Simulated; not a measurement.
Question: Name a neutral molecule of C, F, I and H with HOMO energy (B3LYP/def2-TZVPP) between -7.75 and -7.45 eV and LUMO energy (ωB97M-V/def2-TZVPP) between 0.55 and 0.85 eV (PBE0-D4/def2-TZVP geometry).

Answer: `FC(F)I` (-7.73 eV, 0.60 eV); `FCC(F)I` (-7.63 eV, 0.64 eV). Other molecules can fit too; these were computed, each in one conformer that needn't be the lowest.

B3LYP here is the variant with VWN-RPA as its local correlation; programs differ in this.

Wall times of runs on species here: PBE0-D4/def2-TZVP vibrational analysis (2 runs), 48 to 88 s each. They ran on 2 to 4 threads of AMD EPYC 7B13 (where recorded). Some shared hosts; development build.
